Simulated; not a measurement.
Input and output for C₂H₁₀BNSi, SMILES `CNB[SiH2]C`.

```yaml
crystal:
  periodic: [false, false, false]
  atoms:
    - {symbol: C, position_ang: [-1.816332, 1.484350, 1.501572]}
    - {symbol: N, position_ang: [-0.822596, 0.714163, 0.649408]}
    - {symbol: B, position_ang: [-0.322463, -0.631340, 0.884988]}
    - {symbol: Si, position_ang: [1.066090, -1.504161, -0.451600]}
    - {symbol: C, position_ang: [1.546576, -0.299032, -1.946744]}
    - {symbol: H, position_ang: [-2.124466, 0.834178, 2.390794]}
    - {symbol: H, position_ang: [-1.357242, 2.457910, 1.903582]}
    - {symbol: H, position_ang: [-2.759553, 1.754936, 0.903771]}
    - {symbol: H, position_ang: [-0.486530, 1.256164, -0.197310]}
    - {symbol: H, position_ang: [-0.753340, -1.232660, 1.907310]}
    - {symbol: H, position_ang: [2.377880, -1.907700, 0.309754]}
    - {symbol: H, position_ang: [0.486291, -2.835881, -1.046422]}
    - {symbol: H, position_ang: [2.023317, 0.670483, -1.558018]}
    - {symbol: H, position_ang: [2.299107, -0.795508, -2.655317]}
    - {symbol: H, position_ang: [0.620371, -0.019242, -2.565002]}
basis:
  gaussian: {orbitals: "6-31G*"}
hamiltonian: {xc: {name: PBE}, dispersion: d4}
scf: {lower_state_search: full}
output: {forces: true}
```

```sh
$ dft run in.yaml --threads 4 --pin off --events-out ev --progress --plain --max-ram 10444MiB
```

It prints (some lines left out):

```
Functional definition: PBE
1309 factors; their error is unknown
mean field evaluation 1: about -12260.0540 eV, gradient 6.6e1 eV
mean field evaluation 2: about -12230.2448 eV, gradient 1.2e2 eV
mean field evaluation 4: about -12270.3249 eV, gradient 7.6e0 eV
mean field evaluation 8: about -12270.4715 eV, gradient 1.9e-1 eV
mean field evaluation 16: about -12270.3658 eV, gradient 4.9e-4 eV
mean field -12270.36577298 eV, -450.9276250042 hartree, gradient 1.6e-5 eV, S^2 0.000000; 0 other end points of the search recorded, 0 dependent functions left out
reference -12270.36580656 eV, -450.9276262385 hartree; 24, 24 occupied and 75, 75 virtual orbitals, 1309 factors
Total energy: -12270.63586972 eV, -450.9375508765 hartree
Atom 0 at    -1.816332     1.484350     1.501572 Å, force     0.148287    -0.162092    -0.093182 eV/Å
Atom 1 at    -0.822596     0.714163     0.649408 Å, force     0.105917    -0.391818     0.120606 eV/Å
Atom 2 at    -0.322463    -0.631340     0.884988 Å, force    -0.448294     0.987335    -0.051719 eV/Å
Atom 3 at     1.066090    -1.504161    -0.451600 Å, force    -0.051256     0.164415    -0.044938 eV/Å
Atom 4 at     1.546576    -0.299032    -1.946744 Å, force     0.098983     0.186615    -0.265835 eV/Å
Atom 5 at    -2.124466     0.834178     2.390794 Å, force     0.419599     0.662103    -1.054420 eV/Å
Atom 6 at    -1.357242     2.457910     1.903582 Å, force    -0.444318    -1.086987    -0.481109 eV/Å
Atom 7 at    -2.759553     1.754936     0.903771 Å, force     1.070033    -0.327270     0.598471 eV/Å
Atom 8 at    -0.486530     1.256164    -0.197310 Å, force    -0.488216    -0.697195     1.165484 eV/Å
Atom 9 at    -0.753340    -1.232660     1.907310 Å, force     0.332974     0.525989    -0.835949 eV/Å
Atom 10 at     2.377880    -1.907700     0.309754 Å, force    -0.741695     0.224932    -0.447670 eV/Å
Atom 11 at     0.486291    -2.835881    -1.046422 Å, force     0.344707     0.756792     0.329906 eV/Å
Atom 12 at     2.023317     0.670483    -1.558018 Å, force    -0.529535    -1.071960    -0.418005 eV/Å
Atom 13 at     2.299107    -0.795508    -2.655317 Å, force    -0.831618     0.541821     0.787828 eV/Å
Atom 14 at     0.620371    -0.019242    -2.565002 Å, force     1.014432    -0.312681     0.690531 eV/Å
Dipole moment:    -0.249418     0.578204    -0.052100 e Å
```

Run time 0.85 s (4 threads of an INTEL XEON PLATINUM 8581C on a shared host); peak host memory 0.61 GiB.

Hardware used for the timed run behind this: 4 threads of Intel Xeon Platinum 8581C. The machine was shared, and the program was a development build.
